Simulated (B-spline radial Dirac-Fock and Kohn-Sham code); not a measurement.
## Compton profile of Cf⁹⁷⁺

System: californium as Cf⁹⁷⁺, 1s1.

Model: the impulse approximation on Dirac-Fock orbitals of the configuration average with a finite nucleus. Program: a radial atomic solver. pz is in atomic units of momentum; subshell profiles are per electron, for a selection of subshells; open shells are spread over both j values by their weights.

```tsv
pz	J total	J 1s1/2
0	0.006613	0.00661
4	0.006590	0.00659
5	0.006577	0.00658
7	0.006542	0.00654
10	0.006469	0.00647
15	0.006295	0.00630
20	0.006064	0.00606
30	0.005469	0.00547
40	0.004773	0.00477
60	0.003385	0.00339
100	0.001505	0.00150
```

J(0) = 0.006613. The 1s1/2 subshell gives the largest part, 100 %.

Mean momentum ⟨p⟩ by subshell (a.u.): 1s1/2 128.

Values without a named source are computed, but for edge energies of neutral atoms, which are taken from tables.
